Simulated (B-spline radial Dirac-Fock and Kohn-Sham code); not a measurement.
# Compton profile of Ac⁴²⁺

System: the Ac⁴²⁺ ion in the configuration [Kr] 4d10 4f1.

Model: the impulse approximation on configuration-average Dirac-Fock orbitals. Program: a radial atomic solver. pz is in atomic units of momentum; subshell profiles are per electron, for a selection of subshells; open shells are spread over both j values by their weights.

| pz | J total | J 2p1/2 | J 4d5/2 | J 4f5/2 | J 4f7/2 |
| --- | --- | --- | --- | --- | --- |
| 3 | 1.855 | 0.0135 | 0.0553 | 0.0414 | 0.0418 |
| 4 | 1.723 | 0.0135 | 0.0536 | 0.0413 | 0.0417 |
| 5 | 1.559 | 0.0135 | 0.0496 | 0.0408 | 0.0411 |
| 7 | 1.197 | 0.0134 | 0.0353 | 0.0374 | 0.0376 |
| 10 | 0.7716 | 0.0133 | 0.0130 | 0.0262 | 0.0261 |
| 15 | 0.4425 | 0.0126 | 0.00305 | 0.00893 | 0.00870 |
| 20 | 0.2772 | 0.0113 | 0.00279 | 0.00242 | 0.00231 |
| 30 | 0.1164 | 0.00778 | 0.00101 | 0.000186 | 0.000170 |
| 40 | 0.05569 | 0.00465 | 0.000244 | 1.97e-05 | 1.72e-05 |
| 60 | 0.01812 | 0.00146 | 1.72e-05 | < 1e-6 | < 1e-6 |
| 100 | 0.004175 | 0.000183 | < 1e-6 | < 1e-6 | < 1e-6 |

Task: What is the peak value J(0), and which subshell contributes most to it?

Result: J(0) = 2.020. The 4d5/2 subshell gives the largest part, 17 %.

Mean momentum ⟨p⟩ by subshell (a.u.): 1s1/2 105, 2s1/2 37.2, 2p1/2 48.4, 2p3/2 39.7, 3s1/2 18.7, 3p1/2 22.2, 3p3/2 19.7, 3d3/2 23.6, 3d5/2 22.8, 4s1/2 10.8, 4p1/2 12.2, 4p3/2 11.2, 4d3/2 12.7, 4d5/2 12.4, 4f5/2 13.8, 4f7/2 13.7.

Values without a named source are computed, but for edge energies of neutral atoms, which are taken from tables.
